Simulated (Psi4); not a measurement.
Cl2Mn, sextet, geometry from GFN2-xTB (such geometries of metal compounds can be far from the true shape).

Input for Psi4:
```
memory 2 GB

molecule mol {
0 6
  Mn    0.000000    0.000000    0.000000
  Cl    0.000000    0.000000    1.976145
  Cl   -0.000000   -0.000000   -1.976145
}

set basis def2-tzvpd
set reference uhf

energy('scf')
print_variables()
```

Problem. What does this run give for the nuclear repulsion energy, <S^2>, total energy?

Solution. 
The nuclear repulsion energy is 266.3098 Eh and the <S^2> is 8.771. The total energy is -2068.975109 Ha.

These values belong to the state on which the SCF converged, which isn't shown to be the lowest.
